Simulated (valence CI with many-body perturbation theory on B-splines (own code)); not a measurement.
Values are calculated unless marked as measured or tabulated.
**Ladder of approximations for Cm⁵⁴⁺**

Level of theory: valence CI with perturbative core correlation (CI+MBPT): six valence electrons over a frozen Dirac-Fock core [Kr], a basis of 7 s, 7 p, 8 d, 6 f, 4 g, 1 h functions for each j, with the one-electron correlation potential Σ1 (screened to all orders), the two-electron term Σ2, the three-electron term Σ3, Breit, model QED; selected single and double excitations, second order for the rest, scaled by the run's own slope (own B-spline code, finite nucleus).

No measured spectrum was set against this ion. As an estimate, large intervals hold to a few tenths of a per cent, small ones and those within an open d or f shell to about a per cent. Among the levels kept, up to 670 cm⁻¹ of a level comes from second order outside the variational space, and about a tenth of that is noise between levels of different J, which matters for small intervals. The list stops below the first excitations out of the core. Only levels of the ground parity were solved; by the run's estimate the other parity begins above the list, which can be wrong where configurations are misplaced.

Each rung adds one term. CI alone is the Dirac-Coulomb CI over the frozen core; QED comes last and gives the full result, which names the levels. Energies are above (4d3/2^4 4d5/2^2) J=4 on the same rung, in cm⁻¹.

Levels are named by their leading jj configuration (3d3/2^4 stands for four electrons in 3d with j = 3/2), which in mixed levels can hold well under half, so a name can repeat and another be missing. Letters in brackets count levels of one name in rising energy.

```tsv
Level	CI alone	Σ1	Σ2	Σ3	Breit	QED	Full
(4d3/2^4 4d5/2^2) J=2	34164	+3	+236	-1285	+1351	+2	34472
(4d3/2^4 4d5/2^2) J=0	119762	+20	+2952	-2559	+2747	+19	122941
(4d3/2^3 4d5/2^3) J=3 [a]	536240	+1594	+3854	+135	-8286	+1339	534877
(4d3/2^3 4d5/2^3) J=4 [a]	541943	+1588	+2796	-7	-9151	+1328	538497
(4d3/2^3 4d5/2^3) J=1 [a]	556989	+1592	+5042	-663	-7299	+1337	556997
(4d3/2^3 4d5/2^3) J=5	585304	+1606	+517	-946	-11135	+1331	576677
(4d3/2^3 4d5/2^3) J=6	590944	+1618	-400	-1023	-12791	+1331	579680
(4d3/2^3 4d5/2^3) J=2 [a]	612068	+1598	+2488	-2703	-8473	+1331	606308
(4d3/2^3 4d5/2^3) J=3 [b]	620994	+1608	+1696	-1859	-9321	+1334	614452
(4d3/2^3 4d5/2^3) J=0	655570	+1600	+499	-2648	-8353	+1318	647987
(4d3/2^3 4d5/2^3) J=1 [b]	680537	+1615	+1539	-3088	-6913	+1337	675027
(4d3/2^3 4d5/2^3) J=4 [b]	687648	+1626	+1146	-3326	-9645	+1341	678789
(4d3/2^3 4d5/2^3) J=2 [b]	688944	+1630	+1880	-3146	-8175	+1351	682484
(4d3/2^3 4d5/2^3) J=3 [c]	691428	+1613	+645	-3410	-8386	+1330	683220
(4d3/2^2 4d5/2^4) J=2 [a]	1098330	+3173	+8396	-1243	-16431	+2670	1094900
(4d3/2^2 4d5/2^4) J=0 [a]	1107890	+3162	+9414	-876	-15708	+2652	1106540
(4d3/2^2 4d5/2^4) J=4 [a]	1131560	+3183	+6287	-1804	-18586	+2664	1123300
(4d3/2^2 4d5/2^4) J=3 [a]	1140360	+3175	+6030	-1745	-17457	+2658	1133020
(4d3/2^2 4d5/2^4) J=5	1156600	+3204	+4352	-1812	-20219	+2666	1144790
(4d3/2^2 4d5/2^4) J=6	1177980	+3216	+2780	-2504	-22102	+2665	1162040
(4d3/2^2 4d5/2^4) J=3 [b]	1183500	+3206	+4984	-2977	-18288	+2672	1173090
(4d3/2^2 4d5/2^4) J=1	1184340	+3177	+5386	-3306	-16809	+2653	1175440
(4d3/2^2 4d5/2^4) J=4 [b]	1203960	+3197	+3903	-2995	-19656	+2661	1191070
(4d3/2^2 4d5/2^4) J=2 [b]	1206900	+3189	+4740	-4385	-17950	+2662	1195150
(4d3/2^2 4d5/2^4) J=2 [c]	1257300	+3187	+6938	-5038	-16691	+2666	1248360
(4d3/2^2 4d5/2^4) J=4 [c]	1283380	+3209	+3447	-4417	-18233	+2674	1270060
(4d3/2^2 4d5/2^4) J=2 [d]	1354920	+3197	+2921	-6267	-16497	+2658	1340940
(4d3/2^2 4d5/2^4) J=0 [b]	1434580	+3199	+4288	-8095	-14981	+2655	1421640
```

The middle columns are the shifts that each term adds.

Task: How does the ionisation energy move along the ladder, and which term matters most?

Result: CI alone 3280.3, + Σ1 3283.1, + Σ2 3287.8, + Σ3 3287.7, + Breit 3285.9, + QED 3286.0 eV. The largest step is Σ2, 4.6 eV. NIST lists 3284 ± 5 eV (theoretical).

Cost: the run behind this needed 20 min of wall time on one thread of Intel Xeon at 2.3 GHz. The host was shared, so the time is rough.
